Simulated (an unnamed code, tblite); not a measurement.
Two members of one family (GeC 5 atoms), computed with the unnamed code in the gas phase. Binding counts from free atoms in the multiplicity of their measured ground term, without zero-point energy. Singlets are spin-restricted. A dash marks a value that wasn't run or was left out as unsound. The structures are stationary points that may keep the symmetry of their start. Remarks come from the PBE and PBE0 runs and from stability tests at other levels; not every state was tested. A HOMO above zero means that the electron is unbound at that level and held by the basis, or that self-interaction error raises the level; the energy of removing that electron tells which. HOMO above LUMO (over both spins in singlets and doublets, within one spin in higher multiplets; at PBE or PBE0), or a gap under 0.15 eV within one spin, warns that the state may not be the lowest or that an electron is smeared out.

First: Ge2C3 (singlet, charge 0, PBE-D4/def2-SVP geometry).

Cartesian coordinates in Å:
```
Ge 2.131 -2.039 0.937
Ge -2.142 2.040 -0.910
C -0.899 0.852 -0.403
C 0.004 0.000 -0.010
C 0.906 -0.853 0.386
```

```json
{"level": "PBE-D4/def2-TZVP", "HOMO (eV)": "-5.54", "LUMO (eV)": "-3.71", "gap (eV)": "1.82", "vertical IE (eV)": "7.94", "vertical EA (eV)": "–", "binding per atom (eV)": "4.87"}
{"level": "PBE-D4/def2-TZVPD", "HOMO (eV)": "-5.55", "LUMO (eV)": "-3.73", "gap (eV)": "1.82", "vertical IE (eV)": "–", "vertical EA (eV)": "1.61", "binding per atom (eV)": "4.87"}
{"level": "r2SCAN-D4/def2-TZVPD", "HOMO (eV)": "-5.74", "LUMO (eV)": "-3.76", "gap (eV)": "1.99", "vertical IE (eV)": "–", "vertical EA (eV)": "1.81", "binding per atom (eV)": "4.61"}
{"level": "r2SCANh-D4/def2-TZVP", "HOMO (eV)": "-5.99", "LUMO (eV)": "-3.53", "gap (eV)": "2.46", "vertical IE (eV)": "–", "vertical EA (eV)": "–", "binding per atom (eV)": "4.51"}
{"level": "PBE0-D4/def2-TZVP", "HOMO (eV)": "-6.22", "LUMO (eV)": "-3.14", "gap (eV)": "3.08", "vertical IE (eV)": "7.77", "vertical EA (eV)": "–", "binding per atom (eV)": "4.58"}
```

The relaxed triplet lies at 1.23 eV (r2SCANh-D4/def2-TZVP) to 1.41 eV (BLYP-D4/def2-TZVP) from the singlet. The relaxed quintet lies at 2.48 eV (r2SCANh-D4/def2-TZVP) to 2.76 eV (BLYP-D4/def2-TZVP) from the singlet. Remarks: HOMO above zero (-1 doublet), gap within one spin near zero at PBE or PBE0 (-1 doublet), spin-contaminated (⟨S²⟩ up to 0.85) (-1 doublet).

Second: Ge3C2 (singlet, charge 0, PBE-D4/def2-SVP geometry).

```xyz
5

Ge   -1.2435    1.2074   -1.6588
Ge    1.3249   -1.2654    1.6405
Ge   -0.8871    0.5239    0.8681
C     0.7537   -0.5743    0.0459
C     0.0520    0.1085   -0.8957
```

Q: Estimate how these quantities change from the first to the second (second minus first).

A: 
| level | Δ HOMO (eV) | Δ LUMO (eV) | Δ gap (eV) | Δ vertical IE (eV) | Δ vertical EA (eV) | Δ binding per atom (eV) |
| --- | --- | --- | --- | --- | --- | --- |
| PBE-D4/def2-TZVP | 0.96 | 0.16 | -0.79 | -0.94 | – | -0.72 |
| PBE-D4/def2-TZVPD | 0.95 | 0.15 | -0.80 | – | -0.30 | -0.72 |
| r2SCAN-D4/def2-TZVPD | 0.95 | 0.21 | -0.74 | – | -0.36 | -0.66 |
| r2SCANh-D4/def2-TZVP | 0.96 | 0.29 | -0.67 | – | – | -0.64 |
| PBE0-D4/def2-TZVP | 0.97 | 0.36 | -0.60 | -0.85 | – | -0.66 |

The relaxed triplet lies at 0.13 eV (r2SCANh-D4/def2-TZVP) to 0.29 eV (PBE-D4/def2-TZVP) from the singlet. The relaxed quintet lies at 2.15 eV (r2SCAN-D4/def2-TZVP) to 2.26 eV (PBE0-D4/def2-TZVP) from the singlet. Remarks: HOMO above zero (-1 doublet), spin-contaminated (⟨S²⟩ up to 0.84) (-1 doublet).

Run times: 68 timed runs behind this (inputs of 5 atoms) took up to 80 s of wall time each (median 4.6 s), on 1 to 4 threads of Arm Neoverse V2 or Intel Xeon at 2.7 GHz. For example: BLYP-D4/def2-TZVP single point in the unnamed code (3 runs), 1.8 to 11 s each on 4 threads; PBE-D4/def2-TZVP single point in the unnamed code (8 runs), 1.4 to 20 s each on 4 threads; PBE-D4/def2-SVP relaxation in the unnamed code (2 runs), 1.6 to 12 s each on 4 threads; r2SCAN-D4/def2-TZVP single point in the unnamed code (8 runs), 2.9 to 48 s each on 4 threads; r2SCANh-D4/def2-TZVP single point in the unnamed code (6 runs), 3.6 to 80 s each on 4 threads; r2SCAN-D4/def2-TZVPD single point in the unnamed code (4 runs), 4.5 to 41 s each on 4 threads. This isn't a like-for-like benchmark. The hosts were shared with other jobs. The unnamed code was a development build.
